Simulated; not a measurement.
Values are calculated unless marked as measured or tabulated.
Question: All-electron atom: the fermium ion Fm2+ in [Rn] 5f10 7p2 (not the ground configuration). Level of theory: scalar-relativistic Kohn-Sham, LDA (Slater exchange, Perdew-Zunger correlation), spin-polarised, spherical densities, point nucleus; open shells are filled with parallel spins first (spin-orbit coupling, left out, can overturn this in heavy ions) (a radial shooting solver on a logarithmic mesh with Libxc functionals). Some entries of the table are withheld. Estimate them.

| orbital | occ. | eigenvalue (Ry) | <r> (bohr) |
|---|---|---|---|
| 1s up | 1 | -10504.60 | 0.01197 |
| 1s down | 1 | -10504.60 | 0.01197 |
| 2s up | 1 | -2031.726 | 0.05023 |
| 2s down | 1 | -2031.723 | 0.05023 |
| 2p up | 3 | -1629.635 | 0.04812 |
| 2p down | 3 | -1629.632 | 0.04812 |
| 3s up | 1 | -527.9767 | 0.1300 |
| 3s down | 1 | -527.9322 | 0.1300 |
| 3p up | 3 | -418.6388 | 0.1364 |
| 3p down | 3 | -418.5918 | 0.1364 |
| 3d up | 5 | -336.6381 | 0.1247 |
| 3d down | 5 | -336.5995 | 0.1247 |
| 4s up | 1 | -142.4903 | 0.2792 |
| 4s down | 1 | -142.4570 | 0.2792 |
| 4p up | 3 | -106.9530 | 0.3050 |
| 4p down | 3 | -106.9219 | 0.3049 |
| 4d up | 5 | -75.74084 | 0.3151 |
| 4d down | 5 | -75.70660 | 0.3150 |
| 4f up | 7 | -44.15837 | 0.3047 |
| 4f down | 7 | -44.11146 | 0.3047 |
| 5s up | 1 | -34.67919 | 0.5656 |
| 5s down | 1 | -34.54523 | 0.5649 |
| 5p up | 3 | -23.25182 | 0.6424 |
| 5p down | 3 | -23.08885 | 0.6417 |
| 5d up | 5 | -12.52924 | 0.7402 |
| 5d down | 5 | -12.34734 | 0.7395 |
| 6s up | 1 | -6.68233 | 1.219 |
| 6s down | 1 | -6.52922 | 1.225 |
| 6p up | 3 | -3.89257 | 1.513 |
| 6p down | 3 | -3.77852 | 1.522 |
| 5f up | 7 | -2.71714 | 1.025 |
| 5f down | 3 | -2.54211 | 1.034 |
| 7s up | 0 | (1) | 2.899 |
| 6d up | 0 | -1.58410 | 2.231 |
| 7s down | 0 | (2) | 2.877 |
| 6d down | 0 | -1.49330 | 2.213 |
| 7p up | 2 | -1.08049 | 3.694 |
| 7p down | 0 | -0.95768 | 3.767 |
| 6f up | 0 | (3) | 4.871 |
| 6f down | 0 | (4) | 5.508 |

Answer: 
(1) 7s up eigenvalue (Ry): -1.62179
(2) 7s down eigenvalue (Ry): -1.50996
(3) 6f up eigenvalue (Ry): -0.47720
(4) 6f down eigenvalue (Ry): -0.39183

The run behind this took 0.42 s of wall time on one thread of Arm Neoverse V1. The host was shared with other jobs.
